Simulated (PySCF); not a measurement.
Compound: C₆H₇O₃P.
Atom-mapped SMILES: `[CH3:1][O:2][C:3](=[O:4])[c:5]1[o:6][cH:7][c:8]([CH3:9])[p:10]1` (hydrogens: H11, H12, H13 on C1; H14 on C7; H15, H16, H17 on C9)

Geometry (PBE0-D3(BJ)/def2-SVP, Å), atoms numbered from 1 in this order:
```
atom  x, y, z in Å
C1     3.6856   -0.0775   -0.6911
O2     2.2725   -0.0821   -0.6120
C3     1.7579    0.0572    0.6158
O4     2.4135    0.1871    1.6161
C5     0.2864    0.0305    0.5629
O6    -0.3171    0.1325    1.7566
C7    -1.6469    0.1094    1.6380
C8    -2.1358   -0.0080    0.3697
C9    -3.5884   -0.0415    0.0147
P10   -0.7747   -0.1021   -0.7830
H11    4.1140   -0.8915   -0.0876
H12    4.0954    0.8759   -0.3252
H13    3.9351   -0.2165   -1.7492
H14   -2.1849    0.1853    2.5834
H15   -3.8798    0.8524   -0.5589
H16   -4.2185   -0.0818    0.9153
H17   -3.8307   -0.9174   -0.6059
```

Method used: TDDFT CAM-B3LYP/def2-SVPD, vertical, gas phase, core orbitals frozen in the response (PySCF 2.14.0, density-fitted response routines).

Ground-to-excited transition dipoles (e·a0, same axes as the geometry; the sign carries no meaning), for the states with f of 0.002 or more among the lowest 9:

| state | E (eV) | μx | μy | μz |
| --- | --- | --- | --- | --- |
| S1 | 4.710 | 1.504 | 0.030 | 0.228 |
| S3 | 5.253 | 0.070 | 0.073 | 0.553 |
| S4 | 5.295 | 0.008 | 0.313 | -0.057 |
| S5 | 6.585 | 0.134 | 0.032 | 0.147 |
| S6 | 6.678 | 0.067 | -0.027 | -0.118 |
| S7 | 6.733 | -0.490 | 0.067 | 0.912 |
| S9 | 6.884 | 0.036 | -0.195 | -0.012 |

Q: What oscillator strength does each state have?

A: f = (2/3) ΔE |μ|² with ΔE in hartree (27.2114 eV).

```csv
state,|μ|² (au),|μ| (D),f
S1,2.315,3.87,0.267
S3,0.316,1.43,0.041
S4,0.101,0.81,0.013
S5,0.041,0.51,0.007
S6,0.019,0.35,0.003
S7,1.076,2.64,0.178
S9,0.039,0.50,0.007
```

Q: What angle do the transition dipoles of S4 and S7 make?

A: |cos θ| = |μa·μb| / (|μa| |μb|) = 0.11, so θ ≈ 84° (taken between 0 and 90°, since the signs are arbitrary).

Q: How is the summed strength of these states shared among x, y and z?

A: (2/3) Σ ΔE μα² gives 0.305 for x, 0.021 for y and 0.189 for z, 0.515 in all.

Q: What peak molar absorption coefficient would the strongest computed level give as a lone Gaussian band 0.3 eV wide at half height?

A: ε(max) = 2.175×10⁸ f / FWHM, with the width in cm⁻¹. S1: 2.175×10⁸ × 0.2671 / 2420 ≈ 24000 L mol⁻¹ cm⁻¹.

All these states lie below the vertical ionisation energy of 9.02 eV (ΔSCF).

One conformer stands for the species.

Cost: the TDDFT CAM-B3LYP/def2-SVPD run behind this (17 atoms in its input) took 5.8 min of wall time on one thread of Arm Neoverse V2, with a peak memory of 1.4 GiB. The host was shared, so the time is rough.
